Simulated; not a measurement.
Species: Ge III. Configuration: [Ar] 3d10 4s1 5s1 (not the ground configuration). All-electron calculation, Dirac Kohn-Sham, LDA (Slater exchange, Perdew-Wang correlation), spin-unpolarised, spherical densities, finite nucleus; Fermi nuclear charge, rms radius 4.0742 fm. Program: a radial shooting solver on a logarithmic mesh with Libxc functionals.

Unscreened Slater integrals over Kohn-Sham orbitals (cm^-1). Large and small components are both included.

| integral | value |
|---|---|
| F0(5s1/2,5s1/2) | 45408 |
| F0(5s1/2,4s1/2) | 56682 |
| G0(5s1/2,4s1/2) | 3727.0 |
| F0(5s1/2,3d5/2) | 61853 |
| G2(5s1/2,3d5/2) | 2368.3 |
| F0(5s1/2,3d3/2) | 61876 |
| G2(5s1/2,3d3/2) | 2349.4 |
| F0(4s1/2,4s1/2) | 105860 |
| F0(4s1/2,3d5/2) | 133750 |
| G2(4s1/2,3d5/2) | 14028 |
| F0(4s1/2,3d3/2) | 133860 |
| G2(4s1/2,3d3/2) | 13847 |
| F0(3d5/2,3d5/2) | 278670 |
| F2(3d5/2,3d5/2) | 129960 |
| F4(3d5/2,3d5/2) | 81048 |
| F0(3d5/2,3d3/2) | 279600 |
| F2(3d5/2,3d3/2) | 130380 |
| G2(3d5/2,3d3/2) | 130190 |
| G4(3d5/2,3d3/2) | 81194 |
| F0(3d3/2,3d3/2) | 280540 |
| F2(3d3/2,3d3/2) | 130810 |

Run time: the run behind this took 0.1 s of wall time on one thread (processor not recorded).
